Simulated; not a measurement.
A single point on CH9AlSSi2.

```yaml
crystal:
  periodic: [false, false, false]
  atoms:
    - {symbol: Al, position_ang: [-1.169876, 0.995290, 1.115569]}
    - {symbol: C, position_ang: [-0.495336, -0.477302, -0.011631]}
    - {symbol: Si, position_ang: [-0.504026, -2.253979, 0.537357]}
    - {symbol: S, position_ang: [1.099002, 0.355298, 0.493699]}
    - {symbol: Si, position_ang: [1.487209, 1.539987, -1.258589]}
    - {symbol: H, position_ang: [-1.573090, 2.348365, 0.396371]}
    - {symbol: H, position_ang: [-1.395828, 0.694721, 2.653205]}
    - {symbol: H, position_ang: [-0.643531, -0.373183, -1.088060]}
    - {symbol: H, position_ang: [0.523456, -3.074039, -0.163153]}
    - {symbol: H, position_ang: [-0.237745, -2.317666, 1.997937]}
    - {symbol: H, position_ang: [-1.848714, -2.824545, 0.253419]}
    - {symbol: H, position_ang: [1.959549, 0.630896, -2.331868]}
    - {symbol: H, position_ang: [0.240786, 2.219737, -1.681413]}
    - {symbol: H, position_ang: [2.545044, 2.507523, -0.883942]}
basis:
  gaussian: {orbitals: def2-QZVPP}
correlation: {method: mp2}
```

```sh
$ dft run in.yaml --threads 4 --pin off --events-out ev --progress --plain --max-ram 10444MiB
```

Output, abridged:

```
Functional definition: HF
3531 factors; integrals over basis functions are off by at most 1.0e-3 eV
mean field evaluation 1: about -34296.8568 eV, gradient 3.0e1 eV
mean field evaluation 2: about -34297.0718 eV, gradient 3.0e1 eV
mean field evaluation 4: about -34300.4837 eV, gradient 5.0e0 eV
mean field evaluation 8: about -34300.5821 eV, gradient 1.9e-1 eV
mean field -34300.58240412 eV, -1260.5231535816 hartree, gradient 7.2e-6 eV, S^2 0.000000; 0 other end points of the search recorded, 0 dependent functions left out
21 core orbitals not correlated: weight in the atoms' cores, before any rotation towards them, 1.000 or more for the frozen orbitals, at most 0.000 for the correlated occupied ones
reference -34300.58240412 eV, -1260.5231535816 hartree; 15, 15 occupied and 571, 571 virtual orbitals, 3531 factors
second order -20.30487336 eV of doubles, -0.00000000 eV of singles
Total energy: -34320.88727747 eV, -1261.2693439142 hartree
```

Run time 43 s (4 threads of an Arm Neoverse V2 on a shared host); peak host memory 5.2 GiB.
